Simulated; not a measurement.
Born–Oppenheimer molecular dynamics of C$_{3}$H$_{8}$BNSi (14 atoms, charge 0, multiplicity 1). It starts from a relaxed structure.

These are results of RKS B3LYP/STO-3G, not measurements.

```yaml
ensemble: NVT, Nosé–Hoover chain
time_step: 1 fs
steps_asked: 231
set_temperature: 200 K
thermostat: time constant 300 fs, chain length 5
temperature_schedule: 57 steps to 200 K, then 173 steps to 50 K
seed: 89924
```

First frame:

```xyz
14
Properties=species:S:1:pos:R:3
B 0.013 -2.362 0.123
C 0.946 -1.228 0.617
Si 1.095 0.084 -0.747
N -0.533 0.788 -1.107
C -1.077 1.628 -0.348
C -1.768 2.515 0.354
H -1.140 -2.332 0.340
H 0.443 -3.243 -0.525
H 0.578 -0.718 1.519
H 1.976 -1.572 0.798
H 1.563 -0.499 -1.982
H 2.008 1.127 -0.323
H -1.656 3.587 0.175
H -2.462 2.194 1.136
```

**Question.** What does the run give?

**Answer.** All steps were run.

```yaml
steps_done: 231
time_covered: 231 fs
mean_temperature_over_the_second_half: 110 K
spread_of_the_potential_energy_over_the_second_half: 2.5 meV per atom
mean_potential_energy_of_the_second_half_above_the_start: 12.2 meV per atom
```

The conserved energy stayed within 0.94 meV per atom of its start (net change 0.56 meV per atom), so the integration is sound. The schedule's set-point averaged 99 K over the second half and the system 110 K. A run of 0.23 ps of so small a system gives no equilibrium averages. Limits of this set-up: minimal basis.

**Question.** What happens to the structure?

**Answer.** The same pairs are bonded in the first frame and the last. Pairs count as bonded within 1.25 times the sum of covalent radii (0.12 Å more for H–H). This is one draw of velocities; another would differ in detail.

**Question.** How do temperature and energy run in time?

**Answer.** 
```csv
time (fs),T (K),potential energy less start (eV),conserved less start (meV/atom)
0,200,0.000,0.00
7,107,0.152,0.61
14,125,0.123,0.45
21,86,0.185,0.61
28,72,0.209,0.71
35,61,0.227,0.73
42,74,0.208,0.78
49,134,0.108,0.30
56,121,0.132,0.55
63,143,0.097,0.34
70,125,0.128,0.47
77,101,0.167,0.63
84,76,0.206,0.59
91,70,0.219,0.77
98,69,0.222,0.72
105,107,0.160,0.46
112,111,0.155,0.48
119,126,0.132,0.47
126,132,0.125,0.46
133,133,0.124,0.31
140,97,0.186,0.71
147,80,0.215,0.79
154,85,0.207,0.62
161,82,0.213,0.71
168,101,0.183,0.52
175,115,0.164,0.57
182,152,0.104,0.35
189,153,0.108,0.52
196,123,0.157,0.58
203,99,0.199,0.79
210,81,0.229,0.80
217,95,0.205,0.59
224,84,0.226,0.78
231,129,0.153,0.56
```

Time of the run: 8.4 min on 1 thread of Arm Neoverse V2, with other jobs on the host, peak memory 0.094 GiB.
